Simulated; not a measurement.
Values are calculated unless marked as measured or tabulated.
Species: Bk+. Configuration: [Rn] 5f7.75 7s1 7p1.25 (fractional occupations, a model configuration). Level of theory: scalar-relativistic Kohn-Sham, PBEsol, spin-unpolarised, spherical densities, point nucleus (a radial shooting solver on a logarithmic mesh with Libxc functionals).

X-ray form factor f0, the Fourier transform of the density (f0(0) = 96):

sin(theta)/lambda (1/angstrom)  f0 (electrons)
0.05                                    94.471
0.1                                     90.874
0.15                                    86.578
0.2                                     82.071
0.25                                    77.495
0.3                                     73.026
0.4                                     64.992
0.5                                     58.390
0.6                                     52.944
0.8                                     44.338
1                                       37.815
1.25                                    31.551
1.5                                     26.535
2                                       19.193

Time and hardware: the calculation behind this took 0.18 s (wall time) on one thread (processor not recorded).
